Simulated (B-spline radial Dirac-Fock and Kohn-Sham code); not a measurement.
# Auger decay of the 2p1/2 hole in Fm³⁺

System: Fm³⁺, [Rn] 5f11, inside a Watson sphere of charge -3 and radius 2.2 Å (a model of the Madelung potential; inside it an electron's potential energy is raised by 19.6 eV).

Level of theory: one-electron (LDA, Dirac) transition rates at Dirac-Fock energies; a radial finite-basis atomic code. Kinetic energies are configuration averages from the vacuum level; the two-hole energies are estimated from single-hole states.

```
transition  kinetic energy (eV)  width (meV)  share (%)
   L2-L3M3                210.5          218        3.7
   L2-L3M4                846.5         1300       22.3
   L2-L3M5               1121.2          279        4.8
   L2-L3N2               3931.8          271        4.7
   L2-L3N4               4626.9          269        4.6
   L2-M1M2              12528.6          166        2.8
   L2-M2M2              12932.6          162        2.8
   L2-M2M3              14323.3          368        6.3
   L2-M2M4              14983.8          157        2.7
   L2-M2M5              15233.5          215        3.7
   L2-M3M4              16352.2          176        3.0
   L2-M4M4              17000.2          118        2.0
   L2-M4M5              17261.1          472        8.1
   L2-M2N3              18403.2         97.2        1.7
   L2-M4N5              20812.7          113        1.9
   L2-M5N4              21005.1         82.9        1.4
```

Coster-Kronig rates are the weakest part of this model and often come out 1.5 to 2.5 times too large. The listed channels hold 77 % of the non-radiative rate. Summed by principal shells, of 5.83 eV in all: LMM 32.8 %, LLM 30.8 %, LMN 15.0 %, LLN 12.1 %, LMO 3.4 %, LLO 2.7 %.

Values without a named source are computed, but for edge energies of neutral atoms, which are taken from tables.
